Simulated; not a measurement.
All-electron atom: the californium ion Cf2+ in [Rn] 5f7 6d2 7s1 (not the ground configuration).

All-electron calculation, scalar-relativistic Kohn-Sham, PBE, spin-polarised, spherical densities, finite nucleus; open shells are filled with parallel spins first (spin-orbit coupling, left out, can overturn this in heavy ions); Fermi nuclear charge, rms radius 5.84 fm (estimated from 0.836 A^(1/3) + 0.57 fm). Program: a radial shooting solver on a logarithmic mesh with Libxc functionals.

Energy parts (eV):
| part | energy |
|---|---|
| total | -895570.56 |
| kinetic | 1082572.25 |
| electron-nucleus | -2291137.39 |
| Hartree | 327384.79 |
| exchange-correlation | -14390.20 |

Orbitals (lengths in bohr, moments of r in powers of bohr):
orbital  occ.  eigenvalue (eV)       <r^4>
1s up       1        -135517.9   1.389e-07
1s down     1        -135517.9   1.389e-07
2s up       1        -26000.19  0.00001841
2s down     1        -26000.10  0.00001841
2p up       3        -21100.43  0.00001794
2p down     3        -21100.35  0.00001794
3s up       1        -6721.226   0.0006472
3s down     1        -6720.173   0.0006470
3p up       3        -5380.626   0.0008123
3p down     3        -5379.509   0.0008121
3d up       5        -4326.509   0.0006332
3d down     5        -4325.609   0.0006330
4s up       1        -1798.242     0.01265
4s down     1        -1797.547     0.01265
4p up       3        -1361.230     0.01817
4p down     3        -1360.651     0.01815
4d up       5        -959.9581     0.02241
4d down     5        -959.3035     0.02237
4f up       7        -549.2688     0.02336
4f down     7        -548.2385     0.02326
5s up       1        -436.0119      0.2100
5s down     1        -432.7108      0.2078
5p up       3        -296.9141      0.3507
5p down     3        -292.7266      0.3468
5d up       5        -160.6390      0.6642
5d down     5        -155.7692      0.6597
5f up       7         -35.0611       3.338
5f down     0         -30.0399       3.643
6s up       1         -84.9835       4.451
6s down     1         -80.3827       4.582
6p up       3         -49.8372       10.54
6p down     3         -45.9764       11.04
6d up       2         -19.5198       54.60
6d down     0         -16.5647       61.77
7s up       1         -19.5328       139.0
7s down     0         -17.0155       151.7

The highest occupied level is 6d up at -19.520 eV. The configuration is held as typed, so some empty levels lie below it. The electron density at the nucleus is 1.149e+07 e/bohr^3 (large components only).

Run time: the calculation behind this took 0.27 s on one thread (processor not recorded).
